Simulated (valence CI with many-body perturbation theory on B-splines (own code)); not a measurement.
## Level structure of Hs XCIII

Calculated by configuration interaction combined with many-body perturbation theory (CI+MBPT): six valence electrons over a frozen Dirac-Fock core [Ne], radial functions for each j: 9 s, 9 p, 8 d, 6 f, 3 g, 1 h, with the one-electron correlation potential Σ1, the two-electron term Σ2, the three-electron term Σ3, Breit, model QED; selected CI, second order for the rest, scaled by the run's own slope (own B-spline code, finite nucleus).

The last digits are not significant, and no measured levels were compared; by estimate large intervals hold to a few tenths of a per cent, small ones and those within an open d or f shell to about a per cent. Among the levels kept, up to 1500 cm⁻¹ of a level comes from second order outside the variational space, and about a tenth of that is noise between levels of different J, which matters for small intervals.

Levels 46 to 50 of 50, with energies above the lowest level, (3s^2 3p1/2^2 3p3/2^2) J=2. "Leading %" is the weight of the configuration and term that name the level; weights of strongly mixed levels are sums over their largest components and can fall short, so below about 35 % the name and the second component can differ from the true leading terms, or belong to a minority configuration. In the jj column 3d3/2^4 stands for four electrons in 3d with j = 3/2. Lifetimes count E1, E2, E3, M1 and M2 decay at the calculated energies, and are blank where another channel may lead or the interval is too uncertain; long ones can be off by a factor of two.

| No. | Configuration | Term | J | E (× 10³ cm⁻¹) | Leading % | Second component | Lifetime | Leading jj |
| --- | --- | --- | --- | --- | --- | --- | --- | --- |
| 46 | 3s 3p4 3d | 3D | 1 | 25868 | 24 | 15 % 3s2 3p2 3d2 5F | 8.40 fs | 3s 3p1/2^2 3p3/2^2 3d3/2 (61 %) |
| 47 | 3s 3p4 3d | 3D | 2 | 25923 | 17 | 12 % 3s 3p4 3d 3F | 6.24 fs | 3s 3p1/2^2 3p3/2^2 3d3/2 (67 %) |
| 48 | 3s2 3p3 3d | 5D° | 4 | 26019 | 54 | 22 % 3s2 3p3 3d 3G° | 8.83 ps | 3s^2 3p1/2 3p3/2^2 3d5/2 (100 %) |
| 49 | 3s2 3p3 3d | 3D° | 3 | 26027 | 54 | 27 % 3s2 3p3 3d 5D° | 7.99 ps | 3s^2 3p1/2 3p3/2^2 3d5/2 (100 %) |
| 50 | 3s2 3p3 3d | 3F° | 4 | 26167 | 71 | 27 % 3s2 3p3 3d 1G° | 13.8 ps | 3s^2 3p1/2 3p3/2^2 3d5/2 (100 %) |

Cost: the calculation behind this took 7.2 min on one thread of Intel Xeon at 2.3 GHz. The host was shared with other jobs, which can slow a run.
